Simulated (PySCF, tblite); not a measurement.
Isomers of C7H17P, one GFN2-xTB conformer each. Single-point energies are computed at PBE0/pcSseg-1 (PySCF, gas phase, no added dispersion term), electronic only.

Question: Rank them by PBE0/pcSseg-1 energy, lowest first (kJ/mol).
A. `C=CP(C)(C)(C)CC`
B. `[CH2:1]=[P@:2]([CH3:3])([CH2:4][CH3:5])[CH2:6][CH2:7][CH3:8]` with C1–P2–C4–C5 -72°, C1–P2–C6–C7 -74°, P2–C6–C7–C8 60°
C. `[CH3:1][CH2:2][PH:3][CH2:4][C:5]([CH3:6])([CH3:7])[CH3:8]` with C1–C2–P3–C4 -167°, C2–P3–C4–C5 -176°
D. `[CH2:1]=[P:2]([CH3:3])([CH3:4])[C@H:5]([CH3:6])[CH2:7][CH3:8]` with C1–P2–C5–C6 64°, P2–C5–C7–C8 -171°
E. `[CH3:1][CH2:2][CH2:3][P:4]([CH2:5][CH3:6])[CH2:7][CH3:8]` with C1–C2–C3–P4 -176°, C2–C3–P4–C5 -178°, C3–P4–C5–C6 -79°, C3–P4–C7–C8 -178°
F. `C=C[PH](C)(CC)CC`
G. `[CH3:1][CH2:2][CH2:3][CH2:4][P:5]([CH3:6])[CH2:7][CH3:8]` with C1–C2–C3–C4 180°, C2–C3–C4–P5 177°, C3–C4–P5–C6 78°, C4–P5–C7–C8 -177°
H. `[CH2:1]=[P@@:2]([CH3:3])([CH2:4][CH3:5])[CH:6]([CH3:7])[CH3:8]` with C1–P2–C4–C5 -173°, C1–P2–C6–C7 58°

Answer: G (0.0), E (5.5), C (13.9), D (144.2), H (145.6), B (155.3), F (275.0), A (277.7).

As drawn, the highest has a C=C bond outside aromatic rings, which the lowest lacks. Neighbours about 10 kJ/mol apart or less (CCCCP(C)CC and CCCP(CC)CC; CCCP(CC)CC and CCPCC(C)(C)C; C=P(C)(C)[C@H](C)CC and C=[P@@](C)(CC)C(C)C; C=[P@@](C)(CC)C(C)C and C=[P@](C)(CC)CCC; others) can change places with a better method, another conformer or zero-point energy. GFN2-xTB itself gives, in the same order: 16.0, 22.6, 0.0, 158.3, 161.7, 168.5, 227.9, 267.0. GFN2-xTB puts CCPCC(C)(C)C lowest instead; measured from each level's own lowest isomer, the values differ by up to 47.1 kJ/mol (C=C[PH](C)(CC)CC: 227.9 against 275.0).

Question: Which frontier levels, dipoles and rotational constants go with these structures?

Answer: 
| SMILES | HOMO (eV, PBE0/pcSseg-1) | LUMO (eV) | dipole (D) | A, B, C (MHz) |
| --- | --- | --- | --- | --- |
| CCCCP(C)CC | -6.44 | 1.29 | 1.24 | 4458, 607.4, 571.0 |
| CCCP(CC)CC | -6.43 | 1.19 | 1.19 | 1833, 1023, 711.6 |
| CCPCC(C)(C)C | -6.69 | 0.81 | 1.23 | 3630, 744.3, 727.1 |
| C=P(C)(C)[C@H](C)CC | -5.10 | 0.95 | 3.19 | 2345, 1098, 970.1 |
| C=[P@@](C)(CC)C(C)C | -5.08 | 0.97 | 3.26 | 1788, 1417, 1166 |
| C=[P@](C)(CC)CCC | -5.01 | 0.94 | 3.26 | 2214, 1097, 1004 |
| C=C[PH](C)(CC)CC | -5.74 | -0.17 | 0.31 | 1810, 1311, 1006 |
| C=CP(C)(C)(C)CC | -5.58 | 0.03 | 0.38 | 2228, 1260, 1154 |

Question: What happens when harmonic zero-point energies from GFN2-xTB frequencies are added?

Answer: 
```
             SMILES  ZPE (kJ/mol)  electronic (kJ/mol)  with ZPE (kJ/mol)
         CCCCP(C)CC         586.9                  0.0                0.0
         CCCP(CC)CC         587.2                  5.5                5.9
       CCPCC(C)(C)C         584.0                 13.9               11.0
C=P(C)(C)[C@H](C)CC         573.1                144.2              130.5
C=[P@@](C)(CC)C(C)C         574.2                145.6              132.9
   C=[P@](C)(CC)CCC         575.3                155.3              143.8
   C=C[PH](C)(CC)CC         569.1                275.0              257.2
    C=CP(C)(C)(C)CC         569.3                277.7              260.2
```

The zero-point energies span 18.1 kJ/mol. The order is unchanged.

Question: As an exercise, what shares would exp(−E/RT) give at 1000 K from these electronic energies alone (no entropy, no degeneracies)?

Answer: RT = 8.314 kJ/mol: CCCCP(C)CC 58.8 %, CCCP(CC)CC 30.2 %, CCPCC(C)(C)C 11.0 %, C=P(C)(C)[C@H](C)CC under 0.1 %, C=[P@@](C)(CC)C(C)C under 0.1 %, C=[P@](C)(CC)CCC under 0.1 %, C=C[PH](C)(CC)CC under 0.1 %, C=CP(C)(C)(C)CC under 0.1 %.

Wall-clock times with 25 atoms in the input, where recorded: PBE0/pcSseg-1 NMR shielding in PySCF (8 runs), 45 s to 3 min each. They ran on one thread of Arm Neoverse V1 (where recorded). Some hosts were shared with other jobs, which can slow a run.
